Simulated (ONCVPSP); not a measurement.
# Pa, ONCV: configuration errors across variants

```
Element                 : protactinium (Pa)
Generator               : ONCVPSP 4.0.1
Type                    : optimised norm-conserving Vanderbilt (ONCV)
Functional              : revPBE
Relativity              : scalar-relativistic
Frozen core             : [Xe] 4f14 5d10
Valence charge          : 13
Reference configuration : 5f2 6s2 6p6 6d1 7s1.75 7p0.25
Partial waves           : 6s+7s: rc 2.40 bohr, ncon 4, nbas 7, qcut 5.1 1/bohr, 2 projectors; 6p+7p: rc 2.75 bohr, ncon 3, nbas 6, qcut 4.9 1/bohr, 2 projectors; 6d: rc 4.00 bohr, ncon 4, nbas 9, qcut 4.2 1/bohr, 2 projectors, debl 3.4 Ha; 5f: rc 2.10 bohr, ncon 4, nbas 9, qcut 7.7 1/bohr, 1 projector
Local potential         : polynomial inside 1.40 bohr (lpopt 1, dvloc0 3 Ha)
Core correction         : none
```

All-electron excitation energies from the reference (eV): (1) 5f2 6s2 6p6 6d1 7s2 7p0 -0.748; (2) 5f2 6s2 6p6 6d1 7s1 7p0 5.765; (3) 5f2 6s2 6p6 6d1 7s0 7p0 17.459; (4) 5f1 6s2 6p6 6d2 7s1 7p0 7.243.

1 further variants failed, have other tests or too few solved ones, and are left out.

Errors AE − PS in meV (a dash: test not solved or not reliable):

```csv
change,(1),(2),(3),(4),bound ghosts,GHOST(+) flags above zero
base,+0.3,-3.5,-9.6,+149,none,"s, p"
s: qcut 4.4; p: qcut 4.2; d: qcut 3.6; f: qcut 6.6,+0.3,-3.8,-13,+175,none,"s, d"
s: qcut 5.2; p: qcut 5; d: qcut 4.3; f: qcut 7.8,+0.4,-3.5,-8.9,+150,none,"s, p"
s: qcut 5.7; p: qcut 5.5; d: qcut 4.7; f: qcut 8.7,+0.4,-3.3,-7.6,+130,none,"s, p"
s: qcut 6.4; p: qcut 6.2; d: qcut 5.3; f: qcut 9.7,+0.4,-3.3,-7.8,+92,none,s
```

Give the same row for: s: qcut 3.6; p: qcut 3.5; d: qcut 3; f: qcut 5.5.

0.0, -15, -84, +72; bound ghosts: none; GHOST(+) flags above zero: s, d.

Run times: 6 timed runs behind this took 6.2 to 6.9 s of wall time each (median 6.4 s), on one thread (processor not recorded).
